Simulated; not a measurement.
C₃H₈GeO₃, SMILES [CH2]([Ge]([OH])([OH])[OH])C=C (connectivity only; charge and spin as stated), charge +1, multiplicity 2.

Geometry optimised at PBE0-D3(BJ)/def2-SVP. The values are those of a single conformer.

Two levels are set side by side: PBE/def2-SVPD and CAM-B3LYP/def2-SVPD. Energy differences of separate SCF runs at the same geometry; the states with an electron removed or added have multiplicity 1 and 1. Differences are taken from unrounded values.

```csv
quantity,CAM-B3LYP,PBE,PBE minus CAM-B3LYP
vertical ionisation energy (eV),14.97,14.35,-0.62
vertical electron affinity (eV),7.94,7.80,-0.14
```
